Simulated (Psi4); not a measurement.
Input for Psi4:
```
memory 2 GB

molecule mol {
0 2
  C     0.003336   -0.168612   -1.162041
  C    -0.000512    0.025874    0.178321
  N    -0.003815    0.192819    1.328877
  H     0.932323   -0.249064   -1.696896
  H    -1.478102   -0.289629   -2.027448
}

set basis 6-31g
set reference uks

energy('r2scan')
print_variables()
```

Problem. What does this run give for the total energy, number of basis functions, nuclear repulsion energy, <S^2>, dipole moment?

Solution. 
```json
{
  "total_energy": "-131.879482 Ha",
  "number_of_basis_functions": "31",
  "nuclear_repulsion_energy": "51.8803 Eh",
  "<S^2>": "0.810",
  "dipole_moment": "3.25 D"
}
```

These values belong to the state on which the SCF converged, which isn't shown to be the lowest.
